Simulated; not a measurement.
Reactions of C$_{2}$H$_{8}$AlNS (`C[N](C)[AlH][SH]`).

Calculated with an electronic-structure code (gas phase, PBE0-D4/def2-TZVP geometries, no zero-point term in ΔE). CCSD(T)/CBS adds triple-zeta CCSD(T) − MP2 to the extrapolated MP2 energy (def2 sets, frozen cores). This one scheme is used for every species, atoms too. Functionals use def2-TZVPP. B3LYP here is the variant with VWN-RPA as its local correlation; programs differ in this. No spin–orbit coupling; open shells (•) take unrestricted orbitals. Spin–orbit coupling would lower the free atoms: a little for Al, C, S. def2 core potentials past Kr. For Ge, Mo outer-core shells are correlated without core-valence functions, so the limit isn't a true one: a few kJ/mol of doubt a bond, and 10 to 20 or more in all where bonds break to atoms. Scalar relativity is left out up to krypton. One conformer a species, not always the lowest.

```csv
reaction,CCSD(T)/CBS(def2) (kJ/mol)
`C[N](C)[AlH][SH]` → Al• + 2 C• + 8 H• + N• + S•,4567
`C[N](C)[AlH][SH]` + H–F → `C[N](C)[AlH][F]` + H₂S,-73
`C[N](C)[AlH][SH]` + `O[SiH](Cl)Cl` → `CO[SiH](Cl)Cl` + `C[NH][AlH][SH]`,23
`C[N](C)[AlH][SH]` + H₂ → `C[N](C)[AlH2]` + H₂S,?
`C[N](C)[AlH][SH]` → `[CH2]` (triplet) + `C[NH][AlH][SH]`,?
`C[N](C)[AlH][SH]` → `[AlH2][SH]` + `C=NC`,201
`C[N](C)[AlH][SH]` + `F[CH]([SiH3])[GeH3]` → `F[CH]([SiH3])[AlH][SH]` + `C[N](C)[GeH3]`,?
`C[N](C)[AlH][SH]` + `FB(F)S` → `CSB(F)F` + `C[NH][AlH][SH]`,-21
`C[N](C)[AlH][SH]` + `[OH][Mo]([OH])([F])([F])([F])[F]` → `C[O][Mo]([OH])([F])([F])([F])[F]` + `C[NH][AlH][SH]`,-17
`C[N](C)[AlH][SH]` + CH₃OH → `C[O][AlH][SH]` + `CNC`,-45
```

**Question.** Fill in the missing values. (An estimate is asked.)

**Answer.** Computed: `C[N](C)[AlH][SH]` + H₂ → `C[N](C)[AlH2]` + H₂S: +95.6 kJ/mol; `C[N](C)[AlH][SH]` → `[CH2]` (triplet) + `C[NH][AlH][SH]`: +406.3 kJ/mol; `C[N](C)[AlH][SH]` + `F[CH]([SiH3])[GeH3]` → `F[CH]([SiH3])[AlH][SH]` + `C[N](C)[GeH3]`: +75.6 kJ/mol.

Largest T1 diagnostic: 0.025, for `[OH][Mo]([OH])([F])([F])([F])[F]`.

Wall-clock times of runs on species here (2 to 13 atoms): PBE0-D4/def2-TZVPP single point (22 runs), 0.05 to 16 s each on 2 to 4 threads, plus one NVIDIA H100 GPU for 3 of the runs; PBE0-D4/def2-TZVP vibrational analysis (18 runs), 0.15 s to 5.3 min each on 2 to 4 threads, plus one NVIDIA H100 GPU for 3 of the runs. They ran on various AMD EPYC and Arm Neoverse processors (where recorded). Some hosts and some GPUs were shared with other jobs. The program was a development build.
